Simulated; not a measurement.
Born–Oppenheimer molecular dynamics of C3H11NOSi (17 atoms, charge 0, multiplicity 1). It goes on from the last frame of an earlier run, with new velocities.

Method: UKS LDA/STO-3G.

```yaml
ensemble: NVE (velocity Verlet)
time_step: 0.5 fs
steps_asked: 150
starting_velocities_drawn_for: 2000 K
seed: 670964
```

First frame:

```xyz
17
Properties=species:S:1:pos:R:3
C 2.159 0.763 1.009
N 0.663 0.611 0.965
C 0.366 -0.714 0.301
O 1.152 -1.027 -0.877
Si -1.480 -0.793 -0.178
C -2.124 0.699 -1.113
H 2.740 0.708 0.041
H 2.413 1.739 1.504
H 2.618 -0.048 1.610
H 0.417 1.275 0.169
H 0.542 -1.452 1.125
H 2.100 -0.866 -0.491
H -2.019 -0.628 1.114
H -1.791 -2.057 -0.711
H -3.192 0.572 -1.288
H -1.741 0.728 -2.167
H -1.951 1.688 -0.660
```

Question: How far do the bonds stretch over the last three quarters of this one trajectory? (Pairs bonded in most of those frames.)

Answer: 
| bond | mean (Å) | spread (Å) | shortest | longest |
| --- | --- | --- | --- | --- |
| C1–N2 | 1.507 | 0.055 | 1.41 | 1.60 |
| C1–H7 | 1.126 | 0.076 | 1.01 | 1.24 |
| C1–H8 | 1.123 | 0.074 | 0.99 | 1.24 |
| C1–H9 | 1.111 | 0.052 | 1.02 | 1.20 |
| N2–C3 | 1.506 | 0.049 | 1.42 | 1.59 |
| N2–H10 | 1.063 | 0.018 | 1.03 | 1.10 |
| C3–O4 | 1.476 | 0.040 | 1.42 | 1.54 |
| C3–Si5 | 1.941 | 0.057 | 1.87 | 2.03 |
| C3–H11 | 1.123 | 0.032 | 1.08 | 1.18 |
| O4–H12 | 1.039 | 0.033 | 0.99 | 1.09 |
| Si5–C6 | 1.914 | 0.076 | 1.81 | 2.05 |
| Si5–H13 | 1.505 | 0.117 | 1.30 | 1.67 |
| Si5–H14 | 1.485 | 0.073 | 1.35 | 1.61 |
| C6–H15 | 1.105 | 0.027 | 1.05 | 1.16 |
| C6–H16 | 1.116 | 0.076 | 1.00 | 1.23 |
| C6–H17 | 1.114 | 0.055 | 1.01 | 1.22 |

Mean temperature of the second half: 1108 K. The conserved energy stayed within 1.7 meV per atom of its start (net change 1.2 meV per atom), so the integration is sound. The temperature averaged 0.55 of the 2000 K drawn at the start: a run that starts near a minimum puts about half its kinetic energy into the potential. A run of 0.075 ps of so small a system gives no equilibrium averages. Limits of this set-up: minimal basis.

Time of the run: 9 min on 1 thread of Arm Neoverse V1, with other jobs on the host, peak memory 0.12 GiB.
